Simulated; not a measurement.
Results of a calculation; reference values are marked as such.
The uranium ion U+, configuration [Rn] 5f3 7s2 (the NIST ground configuration).

Code: a radial shooting solver on a logarithmic mesh with Libxc functionals. Model: scalar-relativistic Kohn-Sham, r2SCAN, spin-unpolarised, spherical densities, finite nucleus; meta-GGA in the generalised Kohn-Sham scheme; Fermi nuclear charge, rms radius 5.8571 fm.

Energy parts (hartree):
part                       energy
total                 -27964.4835
kinetic                32843.7632
electron-nucleus      -70721.0093
Hartree                10384.5736
exchange-correlation    -471.8111

Orbitals (lengths in bohr, moments of r in powers of bohr; <r^-3> diverges for s and p1/2):
1s: occ. 2; eigenvalue (hartree) -4265.069; <r> 0.01366
2s: occ. 2; eigenvalue (hartree) -799.0783; <r> 0.05732
2p: occ. 6; eigenvalue (hartree) -664.2652; <r> 0.05340; <r^-3> 47520
3s: occ. 2; eigenvalue (hartree) -202.5169; <r> 0.1478
3p: occ. 6; eigenvalue (hartree) -164.9499; <r> 0.1520; <r^-3> 11550
3d: occ. 10; eigenvalue (hartree) -132.1768; <r> 0.1384; <r^-3> 1280
4s: occ. 2; eigenvalue (hartree) -52.13303; <r> 0.3202
4p: occ. 6; eigenvalue (hartree) -39.81514; <r> 0.3445; <r^-3> 3034
4d: occ. 10; eigenvalue (hartree) -27.32008; <r> 0.3578; <r^-3> 306.8
4f: occ. 14; eigenvalue (hartree) -14.09766; <r> 0.3547; <r^-3> 68.33
5s: occ. 2; eigenvalue (hartree) -11.83258; <r> 0.6691
5p: occ. 6; eigenvalue (hartree) -8.03672; <r> 0.7522; <r^-3> 708.1
5d: occ. 10; eigenvalue (hartree) -3.98363; <r> 0.8839; <r^-3> 58.61
5f: occ. 3; eigenvalue (hartree) -0.38354; <r> 1.456; <r^-3> 5.577
6s: occ. 2; eigenvalue (hartree) -2.07456; <r> 1.477
6p: occ. 6; eigenvalue (hartree) -1.15249; <r> 1.806; <r^-3> 115.9
7s: occ. 2; eigenvalue (hartree) -0.36555; <r> 3.736

The highest occupied level is 7s at -9.947 eV. The density falls to 0.001 e/bohr^3 at r = 5.02 bohr. The electron density at the nucleus is 6.763e+06 e/bohr^3 (large components only). Summed over all electrons, <r^2> = 84.62 bohr^2, which gives a Langevin (diamagnetic) susceptibility term of -67 x 10^-6 cm^3/mol.

Time and hardware: the run behind this took 0.27 s on one thread of Intel Xeon Platinum 8259CL. The host was shared with other jobs, which can slow a run.
